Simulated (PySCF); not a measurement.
Substituent effects on chemical shifts

Parent skeleton `[GeH3:1][GeH2:2][GeH3:3]`; one hydrogen on atom 1 is replaced by X. Hydrogens on one atom are averaged.

- PBE0/pcSseg-1 with gauge-including orbitals
- PBE0-D3(BJ)/def2-SVP geometry
- program: PySCF
- one conformer, non-relativistic, gas phase, averaged over atoms made equivalent by symmetry, fast rotation or ring inversion

Shifts are taken against calculated references (same method and geometry level): 73Ge vs GeMe4; 1H vs TMS.

Parent (X = H): Ge1 -319.2, Ge2 -337.4, Ge3 -319.2, H(Ge1) 3.70, H(Ge2) 3.58, H(Ge3) 3.70 ppm. Effects are Δδ = δ(X) − δ(H), positive for deshielding.

(1) Give Δδ (ppm) for X = propynyl, CH2F, CH2CF3, CHO, BF2, F, N(SiH3)2.

(2) Which position responds most, and to which substituents?

Results:

(1) 
```csv
X,SMILES,Ge1,Ge2,Ge3,H(Ge1),H(Ge2),H(Ge3)
propynyl,CC#[C][GeH2][GeH2][GeH3],+57.3,+8.2,-3.7,+0.72,+0.00,+0.03
CH2F,F[CH2][GeH2][GeH2][GeH3],+95.2,-11.4,+5.6,+0.41,-0.01,+0.00
CH2CF3,FC(F)(F)[CH2][GeH2][GeH2][GeH3],+100.9,+5.0,-1.9,+0.41,+0.07,+0.05
CHO,O=[CH][GeH2][GeH2][GeH3],+74.7,-26.6,+14.7,+0.75,-0.17,+0.32
BF2,F[B](F)[GeH2][GeH2][GeH3],-46.5,+3.4,-0.1,-0.22,+0.07,+0.05
F,[F][GeH2][GeH2][GeH3],+348.5,+15.0,-5.9,+2.20,+0.18,+0.10
N(SiH3)2,[SiH3][N]([SiH3])[GeH2][GeH2][GeH3],+239.0,-3.2,+4.3,+1.44,+0.01,+0.16
```

(2) Ge1: from -46.5 ppm with BF2 to +348.5 ppm with F.

Cost: 8 timed runs behind this (PBE0/pcSseg-1 NMR shielding; inputs of 11 to 19 atoms) took 26 to 85 s of wall time each (median 38 s), on one thread of Arm Neoverse V1 or Arm Neoverse V2 (where recorded). Some hosts were shared with other jobs.
